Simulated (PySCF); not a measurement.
PySCF input file for F4Ti, SMILES [F][Ti+]([F])([F])[F] (connectivity only; charge and spin as stated), charge +1, multiplicity 2, B3LYP/def2-TZVP. Geometry: B3LYP-D3(BJ)/def2-SVP. A frequency run showed that this geometry is not a minimum. The multiplicity is an assumed one; other spin states were not compared.

```python
import numpy as np
from pyscf import gto, scf, dft, lo
from pyscf.data import radii
from pyscf.prop.polarizability import uks as pol

mol = gto.M(
    atom='''
    Ti   -0.00000000    0.00000000   -0.00000000
    F    -1.03732169   -1.03732172    0.95609933
    F    -1.03732170    1.03732172   -0.95609933
    F     1.03732170   -1.03732167   -0.95609939
    F     1.03732169    1.03732167    0.95609939
    ''',
    basis='def2-TZVP',
    charge=1,
    spin=1,
    max_memory=1600,
    verbose=4,
)
mf = dft.UKS(mol, xc='b3lyp').density_fit(auxbasis='def2-universal-jkfit')
mf.grids.level = 3
mf.conv_tol = 1e-10
mf.max_cycle = 100
mf.kernel()
fine, coarse = mf.grids, dft.Grids(mol).set(level=1).build(with_non0tab=True)
for _ in range(3):  # follow internal instabilities
    mf.grids = coarse
    mo, _, stable, _ = mf.stability(return_status=True, nroots=4)
    mf.grids = fine
    if stable:
        break
    mf.kernel(mf.make_rdm1(mo, mf.mo_occ))
mf.analyze()

# [left out here: the lines that compute and print the populations, bond orders and multipoles]
```

It prints:

```
[...]
spin_pop of  2 F 2px       0.14141
spin_pop of  2 F 2py       0.14141
spin_pop of  2 F 2pz       0.00516
spin_pop of  2 F 3px       0.00002
spin_pop of  2 F 3py       0.00002
spin_pop of  2 F 3pz      -0.00002
spin_pop of  2 F 4px      -0.00001
spin_pop of  2 F 4py      -0.00001
spin_pop of  2 F 4pz      -0.00001
spin_pop of  2 F 3dxy     -0.00002
spin_pop of  2 F 3dyz      0.00001
spin_pop of  2 F 3dz^2     0.00000
spin_pop of  2 F 3dxz      0.00001
spin_pop of  2 F 3dx2-y2    0.00010
spin_pop of  2 F 4dxy      0.00000
spin_pop of  2 F 4dyz      0.00000
spin_pop of  2 F 4dz^2    -0.00000
spin_pop of  2 F 4dxz      0.00000
spin_pop of  2 F 4dx2-y2    0.00001
spin_pop of  2 F 4f-3     -0.00000
spin_pop of  2 F 4f-2     -0.00000
spin_pop of  2 F 4f-1      0.00000
spin_pop of  2 F 4f+0      0.00000
spin_pop of  2 F 4f+1      0.00000
spin_pop of  2 F 4f+2      0.00000
spin_pop of  2 F 4f+3     -0.00000
spin_pop of  3 F 1s       -0.00000
spin_pop of  3 F 2s        0.00114
spin_pop of  3 F 3s       -0.00034
spin_pop of  3 F 4s       -0.00005
spin_pop of  3 F 5s       -0.00000
spin_pop of  3 F 2px       0.14142
spin_pop of  3 F 2py       0.14143
spin_pop of  3 F 2pz       0.00516
spin_pop of  3 F 3px       0.00002
spin_pop of  3 F 3py       0.00002
spin_pop of  3 F 3pz      -0.00002
spin_pop of  3 F 4px      -0.00001
spin_pop of  3 F 4py      -0.00001
spin_pop of  3 F 4pz      -0.00001
spin_pop of  3 F 3dxy     -0.00002
spin_pop of  3 F 3dyz      0.00001
spin_pop of  3 F 3dz^2     0.00000
spin_pop of  3 F 3dxz      0.00001
spin_pop of  3 F 3dx2-y2    0.00010
spin_pop of  3 F 4dxy      0.00000
spin_pop of  3 F 4dyz      0.00000
spin_pop of  3 F 4dz^2    -0.00000
spin_pop of  3 F 4dxz      0.00000
spin_pop of  3 F 4dx2-y2    0.00001
spin_pop of  3 F 4f-3     -0.00000
spin_pop of  3 F 4f-2     -0.00000
spin_pop of  3 F 4f-1      0.00000
spin_pop of  3 F 4f+0      0.00000
spin_pop of  3 F 4f+1      0.00000
spin_pop of  3 F 4f+2      0.00000
spin_pop of  3 F 4f+3     -0.00000
spin_pop of  4 F 1s       -0.00000
spin_pop of  4 F 2s        0.00114
spin_pop of  4 F 3s       -0.00034
spin_pop of  4 F 4s       -0.00005
spin_pop of  4 F 5s       -0.00000
spin_pop of  4 F 2px       0.14141
spin_pop of  4 F 2py       0.14141
spin_pop of  4 F 2pz       0.00516
spin_pop of  4 F 3px       0.00002
spin_pop of  4 F 3py       0.00002
spin_pop of  4 F 3pz      -0.00002
spin_pop of  4 F 4px      -0.00001
spin_pop of  4 F 4py      -0.00001
spin_pop of  4 F 4pz      -0.00001
spin_pop of  4 F 3dxy     -0.00002
spin_pop of  4 F 3dyz      0.00001
spin_pop of  4 F 3dz^2     0.00000
spin_pop of  4 F 3dxz      0.00001
spin_pop of  4 F 3dx2-y2    0.00010
spin_pop of  4 F 4dxy      0.00000
spin_pop of  4 F 4dyz      0.00000
spin_pop of  4 F 4dz^2    -0.00000
spin_pop of  4 F 4dxz      0.00000
spin_pop of  4 F 4dx2-y2    0.00001
spin_pop of  4 F 4f-3     -0.00000
spin_pop of  4 F 4f-2     -0.00000
spin_pop of  4 F 4f-1      0.00000
spin_pop of  4 F 4f+0      0.00000
spin_pop of  4 F 4f+1      0.00000
spin_pop of  4 F 4f+2      0.00000
spin_pop of  4 F 4f+3     -0.00000
 ** Mulliken Spin Density (per atom)  **
spin density of  0 Ti =     -0.15537
spin density of  1 F =      0.28886
spin density of  2 F =      0.28883
spin density of  3 F =      0.28886
spin density of  4 F =      0.28883
 ** Mulliken pop alpha/beta on meta-lowdin orthogonal AOs **
 ** Mulliken pop       alpha | beta **
pop of  0 Ti 1s        1.00000 | 1.00000
pop of  0 Ti 2s        0.99992 | 0.99992
pop of  0 Ti 3s        0.99992 | 0.99992
pop of  0 Ti 4s        0.10147 | 0.10520
pop of  0 Ti 5s        0.00123 | 0.00147
pop of  0 Ti 6s        0.00018 | 0.00018
pop of  0 Ti 2px       0.99998 | 0.99998
pop of  0 Ti 2py       0.99998 | 0.99998
pop of  0 Ti 2pz       0.99998 | 0.99998
pop of  0 Ti 3px       0.99930 | 0.99931
pop of  0 Ti 3py       0.99930 | 0.99931
pop of  0 Ti 3pz       0.99935 | 0.99935
pop of  0 Ti 4px       0.00154 | 0.00321
pop of  0 Ti 4py       0.00154 | 0.00321
pop of  0 Ti 4pz       0.00227 | 0.00267
pop of  0 Ti 5px       0.00108 | 0.00115
pop of  0 Ti 5py       0.00108 | 0.00115
pop of  0 Ti 5pz       0.00102 | 0.00108
pop of  0 Ti 3dxy      0.21823 | 0.23007
pop of  0 Ti 3dyz      0.20336 | 0.22724
pop of  0 Ti 3dz^2     0.15190 | 0.16414
pop of  0 Ti 3dxz      0.20336 | 0.22724
pop of  0 Ti 3dx2-y2    0.13812 | 0.21349
pop of  0 Ti 4dxy      0.00204 | 0.00222
pop of  0 Ti 4dyz      0.00192 | 0.00218
pop of  0 Ti 4dz^2     0.00007 | 0.00006
pop of  0 Ti 4dxz      0.00192 | 0.00218
pop of  0 Ti 4dx2-y2    0.00009 | 0.00000
pop of  0 Ti 5dxy      0.00036 | 0.00039
pop of  0 Ti 5dyz      0.00038 | 0.00038
pop of  0 Ti 5dz^2     0.00037 | 0.00036
pop of  0 Ti 5dxz      0.00038 | 0.00038
pop of  0 Ti 5dx2-y2    0.00046 | 0.00034
pop of  0 Ti 6dxy      0.00014 | 0.00014
pop of  0 Ti 6dyz      0.00012 | 0.00014
pop of  0 Ti 6dz^2     0.00005 | 0.00006
pop of  0 Ti 6dxz      0.00012 | 0.00014
pop of  0 Ti 6dx2-y2    0.00005 | 0.00009
pop of  0 Ti 4f-3      0.00084 | 0.00106
pop of  0 Ti 4f-2      0.00067 | 0.00069
pop of  0 Ti 4f-1      0.00089 | 0.00095
pop of  0 Ti 4f+0      0.00064 | 0.00066
pop of  0 Ti 4f+1      0.00089 | 0.00095
pop of  0 Ti 4f+2      0.00091 | 0.00000
pop of  0 Ti 4f+3      0.00084 | 0.00106
pop of  1 F 1s        0.99998 | 0.99998
pop of  1 F 2s        0.96110 | 0.95995
pop of  1 F 3s        0.00069 | 0.00103
pop of  1 F 4s        0.00009 | 0.00014
pop of  1 F 5s        0.00001 | 0.00001
pop of  1 F 2px       0.92470 | 0.78328
pop of  1 F 2py       0.92470 | 0.78328
pop of  1 F 2pz       0.92472 | 0.91956
pop of  1 F 3px       0.00048 | 0.00046
pop of  1 F 3py       0.00048 | 0.00046
pop of  1 F 3pz       0.00040 | 0.00042
pop of  1 F 4px       0.00005 | 0.00007
pop of  1 F 4py       0.00005 | 0.00007
pop of  1 F 4pz       0.00006 | 0.00007
pop of  1 F 3dxy      0.00054 | 0.00057
pop of  1 F 3dyz      0.00050 | 0.00049
pop of  1 F 3dz^2     0.00050 | 0.00050
pop of  1 F 3dxz      0.00050 | 0.00049
pop of  1 F 3dx2-y2    0.00055 | 0.00044
pop of  1 F 4dxy      0.00006 | 0.00006
pop of  1 F 4dyz      0.00005 | 0.00005
pop of  1 F 4dz^2     0.00006 | 0.00006
pop of  1 F 4dxz      0.00005 | 0.00005
pop of  1 F 4dx2-y2    0.00006 | 0.00005
pop of  1 F 4f-3      0.00000 | 0.00001
pop of  1 F 4f-2      0.00001 | 0.00001
pop of  1 F 4f-1      0.00001 | 0.00001
pop of  1 F 4f+0      0.00001 | 0.00000
pop of  1 F 4f+1      0.00001 | 0.00001
pop of  1 F 4f+2      0.00001 | 0.00001
pop of  1 F 4f+3      0.00000 | 0.00001
pop of  2 F 1s        0.99998 | 0.99998
pop of  2 F 2s        0.96110 | 0.95995
pop of  2 F 3s        0.00069 | 0.00103
pop of  2 F 4s        0.00009 | 0.00014
pop of  2 F 5s        0.00001 | 0.00001
pop of  2 F 2px       0.92471 | 0.78330
pop of  2 F 2py       0.92471 | 0.78330
pop of  2 F 2pz       0.92472 | 0.91956
pop of  2 F 3px       0.00048 | 0.00046
pop of  2 F 3py       0.00048 | 0.00046
pop of  2 F 3pz       0.00040 | 0.00042
pop of  2 F 4px       0.00005 | 0.00007
pop of  2 F 4py       0.00005 | 0.00007
pop of  2 F 4pz       0.00006 | 0.00007
pop of  2 F 3dxy      0.00054 | 0.00057
pop of  2 F 3dyz      0.00050 | 0.00049
pop of  2 F 3dz^2     0.00050 | 0.00050
pop of  2 F 3dxz      0.00050 | 0.00049
pop of  2 F 3dx2-y2    0.00055 | 0.00044
pop of  2 F 4dxy      0.00006 | 0.00006
pop of  2 F 4dyz      0.00005 | 0.00005
pop of  2 F 4dz^2     0.00006 | 0.00006
pop of  2 F 4dxz      0.00005 | 0.00005
pop of  2 F 4dx2-y2    0.00006 | 0.00005
pop of  2 F 4f-3      0.00000 | 0.00001
pop of  2 F 4f-2      0.00001 | 0.00001
pop of  2 F 4f-1      0.00001 | 0.00001
pop of  2 F 4f+0      0.00001 | 0.00000
pop of  2 F 4f+1      0.00001 | 0.00001
pop of  2 F 4f+2      0.00001 | 0.00001
pop of  2 F 4f+3      0.00000 | 0.00001
pop of  3 F 1s        0.99998 | 0.99998
pop of  3 F 2s        0.96110 | 0.95995
pop of  3 F 3s        0.00069 | 0.00103
pop of  3 F 4s        0.00009 | 0.00014
pop of  3 F 5s        0.00001 | 0.00001
pop of  3 F 2px       0.92470 | 0.78328
pop of  3 F 2py       0.92470 | 0.78328
pop of  3 F 2pz       0.92472 | 0.91956
pop of  3 F 3px       0.00048 | 0.00046
pop of  3 F 3py       0.00048 | 0.00046
pop of  3 F 3pz       0.00040 | 0.00042
pop of  3 F 4px       0.00005 | 0.00007
pop of  3 F 4py       0.00005 | 0.00007
pop of  3 F 4pz       0.00006 | 0.00007
pop of  3 F 3dxy      0.00054 | 0.00057
pop of  3 F 3dyz      0.00050 | 0.00049
pop of  3 F 3dz^2     0.00050 | 0.00050
pop of  3 F 3dxz      0.00050 | 0.00049
pop of  3 F 3dx2-y2    0.00055 | 0.00044
pop of  3 F 4dxy      0.00006 | 0.00006
pop of  3 F 4dyz      0.00005 | 0.00005
pop of  3 F 4dz^2     0.00006 | 0.00006
pop of  3 F 4dxz      0.00005 | 0.00005
pop of  3 F 4dx2-y2    0.00006 | 0.00005
pop of  3 F 4f-3      0.00000 | 0.00001
pop of  3 F 4f-2      0.00001 | 0.00001
pop of  3 F 4f-1      0.00001 | 0.00001
pop of  3 F 4f+0      0.00001 | 0.00000
pop of  3 F 4f+1      0.00001 | 0.00001
pop of  3 F 4f+2      0.00001 | 0.00001
pop of  3 F 4f+3      0.00000 | 0.00001
pop of  4 F 1s        0.99998 | 0.99998
pop of  4 F 2s        0.96110 | 0.95995
pop of  4 F 3s        0.00069 | 0.00103
pop of  4 F 4s        0.00009 | 0.00014
pop of  4 F 5s        0.00001 | 0.00001
pop of  4 F 2px       0.92471 | 0.78330
pop of  4 F 2py       0.92471 | 0.78330
pop of  4 F 2pz       0.92472 | 0.91956
pop of  4 F 3px       0.00048 | 0.00046
pop of  4 F 3py       0.00048 | 0.00046
pop of  4 F 3pz       0.00040 | 0.00042
pop of  4 F 4px       0.00005 | 0.00007
pop of  4 F 4py       0.00005 | 0.00007
pop of  4 F 4pz       0.00006 | 0.00007
pop of  4 F 3dxy      0.00054 | 0.00057
pop of  4 F 3dyz      0.00050 | 0.00049
pop of  4 F 3dz^2     0.00050 | 0.00050
pop of  4 F 3dxz      0.00050 | 0.00049
pop of  4 F 3dx2-y2    0.00055 | 0.00044
pop of  4 F 4dxy      0.00006 | 0.00006
pop of  4 F 4dyz      0.00005 | 0.00005
pop of  4 F 4dz^2     0.00006 | 0.00006
pop of  4 F 4dxz      0.00005 | 0.00005
pop of  4 F 4dx2-y2    0.00006 | 0.00005
pop of  4 F 4f-3      0.00000 | 0.00001
pop of  4 F 4f-2      0.00001 | 0.00001
pop of  4 F 4f-1      0.00001 | 0.00001
pop of  4 F 4f+0      0.00001 | 0.00000
pop of  4 F 4f+1      0.00001 | 0.00001
pop of  4 F 4f+2      0.00001 | 0.00001
pop of  4 F 4f+3      0.00000 | 0.00001
In total            29.00000 | 28.00000
 [note: PySCF takes these on meta-Lowdin orbitals]
 ** Mulliken atomic charges   ( Nelec_alpha | Nelec_beta ) **
charge of  0Ti =      1.76809  (    10.03827     10.19364 )
charge of  1F =     -0.19200  (     4.74043      4.45157 )
charge of  2F =     -0.19205  (     4.74044      4.45161 )
charge of  3F =     -0.19200  (     4.74043      4.45157 )
charge of  4F =     -0.19205  (     4.74044      4.45161 )

WARN: System has nonzero charge 1; the dipole moment is origin-dependent.
Location of origin: [0. 0. 0.]

Dipole moment(X, Y, Z, Debye):  0.00000, -0.00046,  0.00000
Mulliken charges [ 1.7595 -0.1898 -0.1899 -0.1898 -0.1899] spin [-0.1673  0.2918  0.2918  0.2918  0.2918]
lowdin charges [0.7645 0.0589 0.0589 0.0589 0.0589] spin [-0.155   0.2888  0.2887  0.2888  0.2887]
meta_lowdin charges [ 1.7681 -0.192  -0.192  -0.192  -0.192 ] spin [-0.1554  0.2889  0.2888  0.2889  0.2888]
bond order Ti1-F2: Mayer 0.929, Wiberg (Lowdin) 1.497
bond order Ti1-F3: Mayer 0.929, Wiberg (Lowdin) 1.497
bond order F2-F3: Mayer 0.098, Wiberg (Lowdin) 0.102
bond order Ti1-F4: Mayer 0.929, Wiberg (Lowdin) 1.497
bond order F2-F4: Mayer 0.098, Wiberg (Lowdin) 0.102
bond order F3-F4: Mayer 0.166, Wiberg (Lowdin) 0.176
bond order Ti1-F5: Mayer 0.929, Wiberg (Lowdin) 1.497
bond order F2-F5: Mayer 0.166, Wiberg (Lowdin) 0.176
bond order F3-F5: Mayer 0.098, Wiberg (Lowdin) 0.102
bond order F4-F5: Mayer 0.098, Wiberg (Lowdin) 0.102
dipole / D [ 0.     -0.0005  0.    ] traceless quadrupole (Buckingham) / D A [[-0.062   0.     -0.0007]
 [ 0.     -0.062   0.    ]
 [-0.0007  0.      0.124 ]]
ESP charges [ 1.3581 -0.0895 -0.0896 -0.0895 -0.0896]
Isotropic polarizability 77.1985666659
Polarizability anisotropy 49.5588866133
```

The run converged.
